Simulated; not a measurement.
```yaml
crystal:
  periodic: [false, false, false]
  atoms:
    - {symbol: Sn, position_ang: [-1.940674, 0.987391, 0.723783]}
    - {symbol: Sn, position_ang: [0.490929, -0.428704, -2.121643]}
    - {symbol: Sn, position_ang: [-0.161342, -1.581512, 1.654694]}
    - {symbol: Sn, position_ang: [1.231342, 1.354379, 1.383720]}
    - {symbol: Te, position_ang: [2.293462, -1.074150, 0.149372]}
    - {symbol: Te, position_ang: [-1.871077, -1.555938, -0.717084]}
    - {symbol: Te, position_ang: [-0.042649, 2.298534, -1.072843]}
basis:
  gaussian: {orbitals: def2-TZVP}
magnetization: {spin_polarized: true, initial_magnetization: 2}
hamiltonian: {xc: pbe0, dispersion: d4}
scf: {omitted_lower_state_checks: [starts]}
output: {orbitals: {seedname: orbitals}}
```

```sh
$ dft run in.yaml --threads 4 --pin off --events-out ev --progress --plain --max-ram 4787MiB
```

Problem. Does this run fit into the memory that it is given?

Solution. No. It has 350 basis functions, and the program plans for 7 GiB where 5 GiB are given.

The PBE0-D4/def2-TZVP single point behind this (7 atoms in its input) lasted 9.5 s of wall time on 4 threads of Arm Neoverse V1. The host was shared with other jobs. The program was a development build.
